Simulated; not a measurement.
`C[SiH2]O[SiH2]F` + H₂Te → `C[SiH2][TeH]` + `O[SiH2]F` at 700 K and 1 bar (ligand exchange at the Si–O bond).

Calculated with an electronic-structure code (gas phase, PBE0-D4/def2-TZVP geometries, no zero-point term in ΔE). CBS: MP2 limit from def2 TZ/QZ plus the TZ coupled-cluster correction, frozen cores. def2 core potentials past Kr. For Te outer-core shells are correlated without core-valence functions, which leaves a few kJ/mol of doubt a bond. One conformer a species, not always the lowest.

| species | CCSD(T)/CBS energy (Eh) | H − E (kJ/mol) | S (J/(mol·K)) |
| --- | --- | --- | --- |
| `C[SiH2]O[SiH2]F` | -795.56184 | 297.8 | 522.5 |
| H₂Te | -268.91024 | 57.2 | 261.6 |
| `C[SiH2][TeH]` | -598.49179 | 226.3 | 435.3 |
| `O[SiH2]F` | -465.96250 | 137.3 | 346.2 |

H − E and S are ideal-gas, rigid-rotor, harmonic terms from PBE0-D4/def2-TZVP, for one conformer and one mirror image of each species. 1 Eh = 2625.50 kJ/mol, R = 8.31446 J/(mol·K).

**Question.** By hand: ΔE, ΔH, ΔS and ΔG.

**Answer.** ΔE = (-598.49179) + (-465.96250) − (-795.56184) − (-268.91024) = 0.01779 Eh = 46.7 kJ/mol. Δ(H − E) = 226.3 + 137.3 − 297.8 − 57.2 = 8.6, so ΔH = 55.3 kJ/mol. ΔS = 435.3 + 346.2 − 522.5 − 261.6 = -2.6 J/(mol·K). ΔG = 55.3 − 700 × (-2.6)/1000 = 57.1 kJ/mol.

**Question.** By hand: the equilibrium constant, and the temperature at which ΔG would vanish if ΔH and ΔS stayed fixed.

**Answer.** log₁₀ K = −ΔG/(RT ln 10) = -4.3. ΔH and −TΔS have one sign here, so there is no such temperature.

The number of gas molecules stays the same, so ΔS is small and ΔH decides. A doubt of 5 kJ/mol in ΔE shifts log₁₀ K by 0.4 here. Other conformers and mirror images would add mixing entropy, several J/(mol·K) or more a flexible species. Modes under 60 cm⁻¹, often nearly free rotors, make the harmonic entropy too high. These are equilibria of isolated gas molecules and say nothing of rates. Largest T1 diagnostic: 0.011 (customary marks: 0.02 for closed shells, 0.045 for open ones).

ΔS is within the doubt of such terms, so its sign, and with it that verdict, could turn.

Wall-clock times of runs on species here (3 to 12 atoms): PBE0-D4/def2-TZVP relaxation (4 runs), 1.4 s to 4 min each; PBE0-D4/def2-TZVP vibrational analysis (4 runs), 1.5 s to 4.7 min each. They ran on 2 to 4 threads of Arm Neoverse N1 (where recorded). Some hosts were shared, and the program was a development build.
